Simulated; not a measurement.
Isolated molecules relaxed with PBE0-D4/def2-TZVP; ΔE leaves out vibrations. CBS: MP2 limit from def2 TZ/QZ plus the TZ coupled-cluster correction, frozen cores. This one scheme is used for every species. For Ge outer-core shells are correlated without core-valence functions, which leaves a few kJ/mol of doubt a bond. Scalar relativity is left out up to krypton. One conformer a species, not always the lowest.

`C[SiH2]OB(N)F` + `[CH3][GeH2][SH]` → `NB(F)S` + `C[SiH2][O][GeH2][CH3]`  (redistribution)

Question: Is it downhill or uphill in electronic energy at CCSD(T)/CBS, and by how much? (An estimate is asked.)

Answer: the program gave: Uphill: ΔE = +73.5 kJ/mol.

Question: What do these levels give: MP2/def2-TZVPP, SCS-MP2/def2-TZVPP, MP2/def2-QZVPP, SCS-MP2/def2-QZVPP, MP2/CBS(def2), CCSD/CBS(def2)? (Estimate.)

Answer: the program gave: MP2/def2-TZVPP 69.9, SCS-MP2/def2-TZVPP 69.5, MP2/def2-QZVPP 71.0, SCS-MP2/def2-QZVPP 70.6, MP2/CBS(def2) 71.8, CCSD/CBS(def2) 76.1 kJ/mol.

Largest T1 diagnostic among the species: 0.012.

The D4 term adds −4.2 kJ/mol with B3LYP and −2.5 kJ/mol with PBE0; it sums over pairs of atoms, weighted by their polarisabilities, and B3LYP, whose exchange is more repulsive, gets the larger term. In def2-TZVPP, CCSD(T) changes the Hartree–Fock value by −13.1 kJ/mol (the triples alone add −2.7 kJ/mol) and MP2 changes it by −14.8 kJ/mol. From PBE to PBE0 (25 % exact exchange), in def2-TZVPP and without D4, ΔE moves by +4.3 kJ/mol.

B3LYP here is the variant with VWN-RPA as its local correlation; programs differ in this.

Wall-clock times of runs on species here (7 to 15 atoms): PBE0-D4/def2-TZVPP single point (4 runs), 2.2 to 6 s each on 2 threads, plus one NVIDIA H100 GPU for 2 of the runs; PBE0-D4/def2-TZVP vibrational analysis, 91 s on 2 threads. The processor was AMD EPYC 7R13. The hosts and some GPUs were shared, so the times are rough. The program was a development build.
